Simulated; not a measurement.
All-electron atom: Db in [Rn] 5f14 6d3 7s2. Calculated with a radial shooting solver on a logarithmic mesh with Libxc functionals: scalar-relativistic Kohn-Sham, AM05, spin-unpolarised, spherical densities, finite nucleus; Fermi nuclear charge, rms radius 5.96 fm (estimated from 0.836 A^(1/3) + 0.57 fm).

Local quantities along the radius. ELF = 1/(1 + alpha^2) is the electron localisation function; alpha = (tau - tau_W)/tau_unif compares the Pauli kinetic energy density with that of the uniform gas. tau is taken from the large components.

```
   r/bohr * ELF (the largest magnitude, 0.999, reaches the edge; | marks zero)
 0.001438 |                                                      *
 0.001688 |                                                      *
 0.001981 |                                                      *
 0.002325 |                                                      *
 0.002728 |                                                      *
 0.003176 |                                                      *
 0.003727 |                                                      *
 0.004373 |                                                     *
 0.005132 |                                                     *
 0.005975 |                                                    *
 0.007011 |                                                 *
 0.008228 |                                             *
 0.009656 |                                    *
  0.01133 |                           *
  0.01319 |                    *
  0.01548 |                 *
  0.01817 |                    *
  0.02132 |                          *
  0.02482 |                                  *
  0.02912 |                                       *
  0.03418 |                                        *
  0.04011 |                                     *
  0.04707 |                             *
  0.05479 |                     *
   0.0643 |                  *
  0.07546 |                         *
  0.08855 |                                  *
   0.1031 |                                     *
    0.121 |                                  *
    0.142 |                       *
   0.1666 |                 *
   0.1955 |                        *
   0.2276 |                                   *
   0.2671 |                                      *
   0.3134 |                                *
   0.3678 |                   *
   0.4282 |                *
   0.5025 |                          *
   0.5897 |                                  *
    0.692 |                                 *
    0.812 |                            *
   0.9453 |                         *
    1.109 |                         *
    1.302 |                          *
    1.528 |                         *
    1.779 |                   *
    2.087 |              *
    2.449 |              *
    2.874 |                  *
    3.373 |                     *
    3.927 |                    *
    4.608 |             *
    5.407 |     *
    6.346 | *
    7.387 *
    8.669 *
    10.17 *
```

On this mesh the ELF has minima near r = 0.015, 0.064, 0.17, 0.43, 2.4 bohr, which separate the shells, and maxima near 0.034 (0.75), 0.10 (0.70), 0.27 (0.71), 0.59 (0.64), 1.3 (0.50), 3.4 (0.40).

Self-consistent cycle (total energy in hartree, residual of the potential): 1: -39428.08274, 2e+01; 2: -39433.40531, 9e+00; 3: -39431.66436, 2e+00; 4: -39430.71673, 2e-01; 5: -39430.71559, 4e-02; 6: -39430.71659, 2e-02; 7: -39430.71463, 1e-01; 8: -39430.71725, 2e-03; 9: -39430.71727, 6e-05; 10: -39430.71727, 3e-05; 11: -39430.71727, 3e-05; 12: -39430.71727, 4e-07; 13: -39430.71727, 2e-08.

Run time: the calculation behind this took 0.25 s of wall time on one thread of Arm Neoverse N1. The host was shared, so the time is rough.
